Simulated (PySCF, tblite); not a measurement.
Isomers of C6H9N3. All values are computed: GFN2-xTB (tblite) harmonic vibrations without scaling, gas phase. Against measured fundamentals such values can be off by several per cent, at times by over 20. One conformer each.

Electronic energies: PBE0/pcSseg-1 single points on the GFN2-xTB geometries (PySCF, gas phase).

```json
{"SMILES": "Cn1ncc(C2CC2)n1", "electronic energy, lowest = 0 (kcal/mol)": "34.2"}
{"SMILES": "CC(C)c1cncnn1", "electronic energy, lowest = 0 (kcal/mol)": "28.8"}
{"SMILES": "CCCc1ncncn1", "electronic energy, lowest = 0 (kcal/mol)": "0.0"}
{"SMILES": "C=Cc1nn(C)nc1C", "electronic energy, lowest = 0 (kcal/mol)": "27.2"}
{"SMILES": "CC(C)c1ccnnn1", "electronic energy, lowest = 0 (kcal/mol)": "45.0"}
{"SMILES": "C=CCn1cc(C)nn1", "electronic energy, lowest = 0 (kcal/mol)": "38.5"}
{"SMILES": "Cc1nnnc(C)c1C", "electronic energy, lowest = 0 (kcal/mol)": "36.2"}
{"SMILES": "C=Cn1cc(CC)nn1", "electronic energy, lowest = 0 (kcal/mol)": "37.3"}
```

How do GFN2-xTB zero-point energies change the relative energies?

```csv
SMILES,ZPE (kcal/mol),of it from modes above 1550 cm⁻¹,electronic (kcal/mol),"with ZPE, lowest = 0 (kcal/mol)",lowest mode (cm⁻¹),rings
CCCc1ncncn1,91.6,41.1,0.0,0.0,15,1
C=Cc1nn(C)nc1C,90.3,41.6,27.2,25.9,24,1
CC(C)c1cncnn1,90.9,41.2,28.8,28.1,19,1
Cn1ncc(C2CC2)n1,91.7,39.6,34.2,34.4,20,2
Cc1nnnc(C)c1C,90.0,39.0,36.2,34.7,39,1
C=Cn1cc(CC)nn1,90.9,42.0,37.3,36.6,21,1
C=CCn1cc(C)nn1,90.4,41.8,38.5,37.3,31,1
CC(C)c1ccnnn1,90.7,39.1,45.0,44.1,21,1
```

The zero-point energies span 1.7 kcal/mol, from `Cc1nnnc(C)c1C` to `Cn1ncc(C2CC2)n1`. The order is unchanged.

And how do the electronic energies of GFN2-xTB itself compare?

`CCCc1ncncn1` 0.0; `C=Cc1nn(C)nc1C` 21.9; `CC(C)c1cncnn1` 25.0; `Cn1ncc(C2CC2)n1` 21.2; `Cc1nnnc(C)c1C` 27.0; `C=Cn1cc(CC)nn1` 28.7; `C=CCn1cc(C)nn1` 32.1; `CC(C)c1ccnnn1` 38.0 kcal/mol, lowest = 0. Against the energies above, taken from the same isomer `CCCc1ncncn1`, the largest difference is 13.0 kcal/mol.

Wall times with 18 atoms in the input, where recorded: PBE0/pcSseg-1 NMR shielding in PySCF (8 runs), 29 s to 1.8 min each. They ran on one thread of various Arm Neoverse and Intel Xeon processors (where recorded). The times give a sense of scale. Some hosts were shared with other jobs, which can slow a run.
